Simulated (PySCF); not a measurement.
PySCF 2.14 output of an unrestricted PBE calculation on a single atom or ion in cc-pVTZ-PP with ECP60MDF, with a scalar-relativistic core potential:

```
SCF conv_tol = 1e-09
number electrons alpha = 13  beta = 10
    J. P. Perdew, K. Burke, and M. Ernzerhof.,  Phys. Rev. Lett. 77, 3865 (1996)
    J. P. Perdew, K. Burke, and M. Ernzerhof.,  Phys. Rev. Lett. 78, 1396 (1997)
    J. P. Perdew, K. Burke, and M. Ernzerhof.,  Phys. Rev. Lett. 77, 3865 (1996)
    J. P. Perdew, K. Burke, and M. Ernzerhof.,  Phys. Rev. Lett. 78, 1396 (1997)
cycle= 1 E= -237.504704360519  delta_E= -0.00791  |g|= 0.00512  |ddm|= 0.437
cycle= 2 E= -237.504725641976  delta_E= -2.13e-05  |g|= 0.00184  |ddm|= 0.0479
cycle= 3 E= -237.504727194167  delta_E= -1.55e-06  |g|= 0.00101  |ddm|= 0.00871
cycle= 4 E= -237.50472748471  delta_E= -2.91e-07  |g|= 1.61e-05  |ddm|= 0.00174
cycle= 5 E= -237.504727484778  delta_E= -6.82e-11  |g|= 2.36e-07  |ddm|= 4.1e-05
converged SCF energy = -237.504727484778  <S^2> = 3.7512135  2S+1 = 4.0006067
```

The run itself started from symmetry-adapted Hartree-Fock orbitals and held the occupation by maximum overlap, on a logarithmic radial grid, so the iterations belong to that start.

Question: Which element, charge and spin multiplicity is this?

Answer: Po+ (polonium, charge +1), multiplicity 4; the state was [Xe] 4f14 5d10 6s2 6p3, high-spin 4S determinant.

Energies and moments cover only the electrons outside the core potential. Spin-orbit coupling, which splits the p, d and f shells strongly at this Z, is absent. Spin-orbit coupling is strong in this species (close to jj coupling), so the high-spin LS determinant is a model state, not a physical level.

Time and hardware: the PySCF run behind this needed 0.62 s on one thread of Arm Neoverse V1. The host was shared, so the time is rough. Work shared with other runs, such as the integrals, isn't counted.
